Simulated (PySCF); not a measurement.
Job file and geometry (Å, from GFN2-xTB) of an NMR shielding run on C5H9AsBN, PySCF 2.14.0, density-fitted response routines, GIAO PBE0/pcSseg-1 NMR shielding, non-relativistic, gas phase; density fitting, a coarse starting grid and PySCF grid level 2 are the driver's defaults:

```
$ OMP_NUM_THREADS=1 python probes_run.py task.json out

{"job": {"kind": "nmr", "xc": "PBE0", "basis": "pcSseg-1"}, "charge": 0, "multiplicity": 1}
C      2.689864     1.013574     0.875361
C      2.060008     0.277445     0.169897
C      1.288027    -0.557251    -0.713978
As     0.143022     0.568980    -1.903536
B     -1.699962    -0.298807     1.677251
N     -0.841963     0.776783     1.784950
C     -2.186063    -0.694817     0.289338
C     -2.550640    -0.994999    -0.819525
H      3.261295     1.624979     1.508106
H      0.627910    -1.205400    -0.129409
H      1.957743    -1.178416    -1.315172
H     -0.128158    -0.556466    -2.859578
H      1.296148     0.997018    -2.775520
H     -2.035218    -0.892322     2.631621
H     -0.452585     1.106143     2.651504
H     -0.523961     1.305125     0.985802
H     -2.912464    -1.279539    -1.768100
```

Question: What does the program print?

Answer: 
```
coarse grid: 65784 points
cycle   1  E = -2510.3539963913  dE = -5.238e-02  |g| = 8.394e-01  |ddm| = 3.917e+00
cycle   2  E = -2510.3398666497  dE =  1.413e-02  |g| = 7.411e-01  |ddm| = 1.191e+00
cycle   3  E = -2510.4171748704  dE = -7.731e-02  |g| = 2.671e-01  |ddm| = 7.106e-01
cycle   4  E = -2510.4333751742  dE = -1.620e-02  |g| = 9.319e-02  |ddm| = 2.301e-01
cycle   5  E = -2510.4353087409  dE = -1.934e-03  |g| = 2.171e-02  |ddm| = 7.795e-02
cycle   6  E = -2510.4354194864  dE = -1.107e-04  |g| = 5.321e-03  |ddm| = 1.849e-02
cycle   7  E = -2510.4354253798  dE = -5.893e-06  |g| = 1.870e-03  |ddm| = 6.176e-03
final grid: 139664 points
cycle   8  E = -2510.4355109387  dE =  2.179e-06  |g| = 3.573e-03  |ddm| = 5.239e-03
cycle   9  E = -2510.4354995856  dE =  1.135e-05  |g| = 7.620e-03  |ddm| = 7.986e-03
cycle  10  E = -2510.4355140042  dE = -1.442e-05  |g| = 5.238e-04  |ddm| = 5.388e-03
cycle  11  E = -2510.4355140565  dE = -5.236e-08  |g| = 4.992e-05  |ddm| = 4.698e-04
cycle  12  E = -2510.4355140570  dE = -5.143e-10  |g| = 2.120e-05  |ddm| = 5.252e-05
converged SCF energy = -2510.4355140570

GIAO shielding tensors (ppm)
atom      isotropic    diamagn.    paramagn.     s11        s22        s33       span
  0 C      111.270     258.358    -147.088     39.359     45.321    249.129    209.770
  1 C       96.932     263.619    -166.688     -6.202      1.396    295.601    301.803
  2 C      180.451     248.685     -68.234    166.656    177.808    196.889     30.233
  3 As    1697.990    2876.558   -1178.568   1574.454   1621.693   1897.823    323.369
  4 B       73.519     197.338    -123.818     34.693     61.566    124.298     89.605
  5 N      134.295     320.725    -186.430     10.596    169.981    222.307    211.711
  6 C       88.761     258.082    -169.321    -13.774     -4.262    284.318    298.092
  7 C       81.618     261.540    -179.922     11.186     18.330    215.338    204.152
  8 H       30.278      34.536      -4.258     24.704     25.322     40.808     16.103
  9 H       29.225      31.963      -2.738     24.817     27.267     35.591     10.774
 10 H       28.609      27.930       0.679     21.958     27.365     36.503     14.544
 11 H       28.509      31.454      -2.946     22.036     23.518     39.972     17.936
 12 H       28.280      29.926      -1.646     20.902     23.864     40.075     19.173
 13 H       27.154      28.226      -1.072     25.396     27.135     28.932      3.536
 14 H       27.054      30.855      -3.801     22.893     25.315     32.954     10.061
 15 H       26.384      34.272      -7.889     21.999     25.339     31.814      9.815
 16 H       29.305      33.666      -4.361     24.086     27.217     36.610     12.524
```

Relativistic effects, spin–orbit coupling among them, are left out; they matter for As and for the light atoms bonded to it.

Size and cost of the density-fitted run: 205 basis functions, 48 s wall time on 1 thread of an Arm Neoverse V1, shared host; peak memory 1 GiB.
